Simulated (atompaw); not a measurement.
# Building the PAW (atompaw) potential for antimony (Sb) (PBE, non-relativistic).

The input file (atompaw 4.2.0.5):

```
Sb 51
GGA-PBE loggrid 1500 logderivrange -3 5 201
5 5 4 0 0 0
5 1 3
0 0 0
c
c
c
c
v
c
c
c
v
c
c
1
2.20 1.60 1.80 2.00
y
1.5
n
y
1.6
n
custom polynom2 7 10 vanderbiltortho besselshape
bessel
2.20
2.20
2.20
1.85
PWSCFOUT
UPFDX 0.0125d0 UPFXMIN -7.d0 UPFZMESH 51.d0
END
```

Command:

```bash
atompaw < Sb.input > Sb.log
```

Output (summary file):

```
Completed calculations for Sb (AE)

 Exchange-correlation type: GGA, Perdew-Burke-Ernzerhof

 Radial integration grid is logarithmic
 r0 =   1.7079462E-04 h =   8.7105254E-03   n =      1500 rmax =   8.0000000E+01

 Non-relativistic calculation

 AEatom converged in  30 iterations
   nz     =  51.00
   delta  =       4.227208700984E-17

 All Electron Orbital energies:
  n  l      occupancy      energy
  1  0      2.0000000E+00 -2.1440107E+03
  2  0      2.0000000E+00 -3.1861922E+02
  3  0      2.0000000E+00 -6.2280627E+01
  4  0      2.0000000E+00 -1.0129124E+01
  5  0      2.0000000E+00 -8.7435156E-01
  2  1      6.0000000E+00 -2.9852751E+02
  3  1      6.0000000E+00 -5.3940827E+01
  4  1      6.0000000E+00 -7.3073250E+00
  5  1      3.0000000E+00 -3.5997844E-01
  3  2      1.0000000E+01 -3.8464529E+01
  4  2      1.0000000E+01 -2.5906438E+00

 Total energy
   Total                    :   -12630.78816417834423

 ---
 Completed calculations for Sb (SC)

 Exchange-correlation type: GGA, Perdew-Burke-Ernzerhof

 Radial integration grid is logarithmic
 r0 =   1.7079462E-04 h =   8.7105254E-03   n =      1500 rmax =   8.0000000E+01

 Non-relativistic calculation

 SCatom converged in   1 iterations
   nz     =  51.00
   delta  =       1.823306800429E-19

 Valence Electron Orbital energies:
  n  l      occupancy      energy
   5  0      2.0000000E+00 -8.7435156E-01
   5  1      3.0000000E+00 -3.5997844E-01

 Total energy
   Total                    :   -12630.78816417824783
   Valence                  :     -338.34386021590808

 PAW parameters:
       lmax =            1
         rc =    2.2104918411463004
        irc =         1088
   rc_shape =    1.6014287833354279
    rc_vloc =    1.8091476449335684
    rc_core =    2.0085066673786489
   Vloc: truncated form - Vps(r)=A.sin(qr)/r for r<rc
   Projector type: improved polynomial pseudization + Vanderbilt ortho.
   Bessel compensation charge shape zeroed at   1.6014E+00

 Number of basis functions     4
 No.   n  nodes  l      Energy         Cp coeff         Occ
  1    5    4    0   -0.8743516E+00  0.3481272E+02  0.2000000E+01
  2  999    5    0    0.1500000E+01  0.1656018E+00  0.0000000E+00
  3    5    3    1   -0.3599784E+00  0.1020709E+03  0.3000000E+01
  4  999    4    1    0.1600000E+01  0.8514118E+01  0.0000000E+00

 Eigenvalues of overlap operator (in the basis of projectors):
    1        2.31663472E-03
    2        3.66920730E-01
    3        2.62794893E+01
    4        7.92244034E+03

 Orbital leakage outside PAW augmentation regions
   orb  is_core?  %out_of_sphere
   1 0    T           0.00
   2 0    T          -0.00
   3 0    T           0.00
   4 0    T           0.03
   5 0    F          50.41
   2 1    T           0.00
   3 1    T           0.00
   4 1    T           0.11
   5 1    F          71.98
   3 2    T           0.00
   4 2    T           1.45

 Summary of PAW energies
   Total valence energy     :   -338.34386132645818
   Smooth energy            :     32.83402369937831
   One center               :   -371.17788502583647
   Smooth kinetic           :      3.06162124665313
   Vloc energy              :      1.79838760758249
   Smooth exch-corr         :     -6.29872649233808
   One-center xc            :   -325.05220061167574
```

The run took about 0.61 s on one core of a shared server CPU.
